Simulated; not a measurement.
Consider the cleavage of the B–B bond: `CBBN` + `N[SiH](O)F` → `CBO[SiH](N)F` + `BN`.

Calculated with an electronic-structure code (gas phase, PBE0-D4/def2-TZVP geometries, no zero-point term in ΔE). CBS: MP2 limit from def2 TZ/QZ plus the TZ coupled-cluster correction, frozen cores. This one scheme is used for every species. Each species was taken in one conformer, which may not be the lowest.

```csv
species,HF/CBS(def2) energy (Eh)
`CBBN`,-145.84556
`N[SiH](O)F`,-520.32380
`CBO[SiH](N)F`,-584.70391
`BN`,-81.53458
```

Problem. Work out ΔE.

Solution. ΔE = (-584.70391) + (-81.53458) − (-145.84556) − (-520.32380) = -0.06913 Eh = -181.5 kJ/mol. CCSD(T)/CBS gives -166.6 kJ/mol.

Largest T1 diagnostic among the species: 0.012.

In def2-TZVPP, CCSD(T) changes the Hartree–Fock value by +11.1 kJ/mol (the triples alone add −0.0 kJ/mol) and MP2 changes it by +7.5 kJ/mol. From PBE to PBE0 (25 % exact exchange), in def2-TZVPP and without D4, ΔE moves by −3.5 kJ/mol.

Wall times of runs on species here: PBE0-D4/def2-TZVP vibrational analysis (3 runs), 9 s to 2.1 min each. They ran on 2 threads of AMD EPYC 7R13 or Arm Neoverse V2 (where recorded). Some shared hosts; development build.
